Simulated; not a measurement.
Ligand exchange: C2H5ClSi + C2H6Mg → C2H6Si + C2H5ClMg

Species: C2H5ClSi `C=C[SiH2]Cl`, singlet; C2H6Mg `C[CH2][MgH]`, singlet; C2H6Si (vinylsilane) `C=C[SiH3]`, singlet; C2H5ClMg `C[CH2][Mg][Cl]`, singlet. The partners trade Cl for H: Si–Cl and Mg–H bonds give way to Si–H and Mg–Cl.

Shapes, held fixed at every level: PBE0-D4/def2-TZVP. Flexible molecules stand in one conformer, not always the lowest. Programs: an electronic-structure code. The zero-point and thermal change to 298 K, harmonic and unscaled (PBE0-D4/def2-TZVP), is +6.1 kJ/mol.

(1) Estimate ΔH(298 K) of this reaction.

Results:

(1) The highest level, CCSD(T)/def2-TZVPP, gives ΔH(298 K) = -104.1 kJ/mol; the levels span -128.1 to -100.5. The column of differences is taken from that level and isn't an error. No measured value is set beside it here. Outer-core shells of Mg are correlated, in sets that cover them unevenly. Core time is wall time times threads, on shared x86 and Arm servers, and rough.

```tsv
level	kind	ΔH(298 K) (kJ/mol)	less CCSD(T)/def2-TZVPP	core time (sum over the molecules)
HF/def2-SVP	Hartree–Fock	-128.1	-24.0	–
B3LYP-D4/def2-TZVPP	global hybrid	-102.7	+1.4	36 s
BHLYP-D4/def2-TZVPP	global hybrid	-105.7	-1.6	23 s
wB97M-V/def2-TZVPP	range-separated hybrid	-100.5	+3.6	88 s
wB97X-V/def2-TZVPP	range-separated hybrid	-102.4	+1.7	64 s
B2PLYP/def2-TZVPP	double hybrid	-107.5	-3.4	39 s
CCSD(T)/def2-SVP	coupled cluster or CI	-123.4	-19.3	23 s
CCSD(T)/def2-TZVPP	coupled cluster or CI	-104.1	0.0	8.3 min
```

Run times: 32 timed runs behind this (inputs of 9 atoms) took 1.4 s to 2.8 min of wall time each (median 5 s), on 2 to 4 threads of AMD EPYC 7R13 or Arm Neoverse V2 (where recorded), plus one NVIDIA H100 GPU for one of the runs. Some hosts and some GPUs were shared, so the times are rough. The program was a development build.
